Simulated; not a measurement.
Isolated molecules relaxed with PBE0-D4/def2-TZVP; ΔE leaves out vibrations. CCSD(T)/CBS is the MP2 limit (def2-TZVPP, def2-QZVPP) plus CCSD(T) − MP2 in def2-TZVPP, frozen cores. DFT in def2-TZVPP. B3LYP here is the variant with VWN-RPA as its local correlation; programs differ in this. Each species was taken in one conformer, which may not be the lowest.

Consider the isomerisation: `CBC[SiH2]F` → `BC(F)C[SiH3]`.

`CBC[SiH2]F`:

```xyz
13

C     1.294    0.005    1.493
B    -0.141   -0.301    0.974
C    -0.874    0.567   -0.078
Si   -0.627   -0.157   -1.779
F     0.942   -0.289   -2.087
H     1.328   -0.037    2.588
H     1.721    0.953    1.160
H     1.960   -0.804    1.164
H    -0.687   -1.302    1.358
H    -0.530    1.606   -0.128
H    -1.966    0.544    0.035
H    -1.204    0.730   -2.819
H    -1.215   -1.515   -1.880
```

`BC(F)C[SiH3]`:

Cartesian coordinates in Å:
```
B -0.966 0.201 1.858
C -1.045 -0.013 0.333
F -1.380 1.121 -0.410
C 0.449 -0.339 0.134
Si 1.023 0.060 -1.624
H -0.801 1.303 2.288
H -0.928 -0.756 2.571
H -1.652 -0.837 -0.047
H 1.095 0.230 0.821
H 0.627 -1.399 0.331
H 0.091 -0.558 -2.600
H 2.376 -0.534 -1.802
H 1.112 1.521 -1.853
```

| level | ΔE (kJ/mol) | difference from CCSD(T)/CBS |
| --- | --- | --- |
| LDA (SPW92) | 283.6 | -19.5 |
| B3LYP-D4 | 295.8 | -7.3 |
| BHLYP-D4 | 302.9 | -0.2 |
| ωB97M-V | 297.2 | -5.9 |
| r2SCAN | 300.7 | -2.4 |
| PBE0 | 294.9 | -8.2 |
| r2SCAN0 | 304.5 | 1.4 |
| HF/def2-SVP | 278.4 | -24.7 |
| MP2/def2-SVP | 283.9 | -19.2 |
| HF/CBS(def2) | 306.3 | 3.2 |
| CCSD(T)/CBS | 303.1 | 0 |

Largest T1 diagnostic among the species: 0.012.

At CCSD(T), def2-SVP lies −33.3 kJ/mol from the extrapolated value and def2-TZVPP −5.6 kJ/mol. From BLYP to BHLYP (50 % exact exchange), in def2-TZVPP and without D4, ΔE moves by +12.0 kJ/mol.

CCSD(T)/CBS has its own doubt, a few kJ/mol and more with outer-core shells, so smaller differences from it don't rank the levels.

Wall times of runs on species here (13 atoms): BHLYP-D4/def2-TZVPP single point (2 runs), 3.8 to 6 s each; B3LYP-D4/def2-TZVPP single point (2 runs), 6 to 10 s each; B97M-V/def2-TZVPP single point (2 runs), 12 to 19 s each; wB97M-V/def2-TZVPP single point (2 runs), 14 to 21 s each; PBE0-D4/def2-TZVP relaxation (2 runs), 80 to 96 s each; CCSD(T)/def2-TZVPP single point (2 runs), 4.2 to 6.1 min each. They ran on 4 threads of Arm Neoverse V1 (where recorded). Some hosts were shared, so the times are rough. The program was a development build.
